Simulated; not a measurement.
Problem. The americium ion Am+, 94 electrons, occupied as [Rn] 5f7 6d1 (not the ground configuration). Calculated with a radial shooting solver on a logarithmic mesh with Libxc functionals: Dirac Kohn-Sham, PBEsol, spin-unpolarised, spherical densities, point nucleus; open shells fill j = l - 1/2 first. Some entries of the table are withheld. Estimate them.

orbital  occ.  eigenvalue (hartree)  <1/r> (bohr^-1)
1s1/2       2             -4604.742            130.7
2s1/2       2             -870.6337            33.24
2p1/2       2             -840.1270            33.09
2p3/2       4             -674.8745            23.65
3s1/2       2             -222.0922            12.03
3p1/2       2             -208.2769            11.92
3p3/2       4             -169.8762            9.414
3d3/2       4             -148.3791            9.319
3d5/2       6             -140.7371            8.833
4s1/2       2             -57.71049              (1)
4p1/2       2                   (2)            5.042
4p3/2       4                   (3)            4.182
4d3/2       4             -31.39436            4.006
4d5/2       6             -29.54452            3.835
4f5/2       6             -16.55174            3.581
4f7/2       8             -16.05637            3.516
5s1/2       2             -13.07661            2.312
5p1/2       2             -10.58500            2.198
5p3/2       4              -8.07827            1.874
5d3/2       4                   (4)            1.652
5d5/2       6                   (5)            1.586
6s1/2       2              -2.03628              (6)
6p1/2       2              -1.31953           0.8461
6p3/2       4              -0.93367           0.7043
5f5/2       6              -0.28815            1.018
5f7/2       1              -0.24637           0.9811
6d3/2       1              -0.22911              (7)
6d5/2       0              -0.21023              (8)

Solution. 
(1) 4s1/2 <1/r> (bohr^-1): 5.160
(2) 4p1/2 eigenvalue (hartree): -51.43963
(3) 4p3/2 eigenvalue (hartree): -41.26196
(4) 5d3/2 eigenvalue (hartree): -4.45230
(5) 5d5/2 eigenvalue (hartree): -4.07996
(6) 6s1/2 <1/r> (bohr^-1): 0.9621
(7) 6d3/2 <1/r> (bohr^-1): 0.4206
(8) 6d5/2 <1/r> (bohr^-1): 0.3936

The run behind this needed 0.26 s on one thread (processor not recorded).
